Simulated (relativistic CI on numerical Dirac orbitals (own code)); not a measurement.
**What each ingredient does to the levels of Bh45+**

Base calculation: Dirac-Coulomb-Breit CI, KLI orbitals optimised for each configuration, a model potential for QED, unscaled Slater integrals.

CI space (outside the closed core [Kr]): 4d10 4f14 5s2, 4d10 4f14 5s 5p, 4d10 4f14 5s 5d, 4d10 4f14 5s 5f, 4d10 4f14 5s 5g, 4d10 4f14 5p 5d, 4d10 4f13 5s2 5p, 4d10 4f14 5s 6s, 4d10 4f13 5s2 5d, 4d10 4f14 5p 5g, 4d10 4f14 5d 5f, 4d10 4f14 5s 6p, 4d10 4f13 5s2 5f, 4d10 4f14 5s 6d, 4d9 4f14 5s2 5p, 4d10 4f13 5s2 6s, 4d10 4f14 5s 6f, 4d10 4f14 5p2, 4d10 4f13 5p3, 4d10 4f14 5d2, 4d10 4f13 5p 5d2, 4d10 4f14 5f2, 4d10 4f13 5p 5f2, 4d10 4f14 5p 5f, 4d10 4f13 5p2 5f, 4d10 4f14 5g2, 4d10 4f13 5p 5g2, 4d10 4f14 5d 5g, 4d10 4f13 5p 5d 5g. Double excitations out of closed p, d and f shells are left out; levels of such configurations are missing from the list, as are those of other unlisted configurations, and high levels can miss mixing partners. These lack a partner that the ground configuration has and come out too high: 4d10 4f13 5s2 5d, 4d9 4f14 5s2 5p, 4d10 4f13 5s2 6s, 4d10 4f13 5s2 5f.

Variants: (1) configuration mixing switched off; (2) one mean potential for all configurations. Shifts of the energy above 4d10 4f14 5s2 1S_0, in eV, for the lowest level and the first level of each name with at least 55 % of one term (blank where a level changes its place among those of its configuration and J or its character, or is not in the variant):

```csv
Level,Base,Δ(1),Δ(2)
4d10 4f14 5s2 1S_0,0.000,0.000,0.000
4d10 4f14 5s 5p 3P°_0,91.058,-1.080,-0.034
4d10 4f14 5s 5p 3P°_1,98.259,-0.768,-0.034
4d10 4f14 5p2 3P_0,204.626,-0.597,-0.066
4d10 4f14 5s 5p 3P°_2,294.770,-1.021,-0.029
4d10 4f14 5s 5p 1P°_1,307.986,-0.265,-0.027
4d10 4f14 5p2 3P_1,401.350,-0.116,-0.032
4d10 4f14 5p2 1D_2,402.896,+2.019,-0.037
4d10 4f13 5s2 5p 3D_3,424.444,-0.743,+0.654
4d10 4f13 5s2 5p 3G_3,453.082,-0.742,+0.840
4d10 4f14 5s 5d 3D_1,453.519,-0.307,-0.103
4d10 4f14 5s 5d 3D_2,457.555,-1.145,+0.113
4d10 4f14 5s 5d 3D_3,489.186,-0.239,-0.096
4d10 4f14 5s 5d 1D_2,495.371,-0.631,-0.092
```

At this charge energies of transitions that change n are usually good to better than 1 %, and those within a shell (Δn = 0) to a few per cent.

Ionisation energy from the two ground configurations alone: base 2077.1 eV.

LS names give the leading component of a level, which can be under half, so a name can repeat, a term be missing and a line seem to break the LS rules.

Run times: 3 timed runs behind this took 5.4 to 6.5 s of wall time each, on one thread of Arm Neoverse V2. The hosts were shared with other jobs.
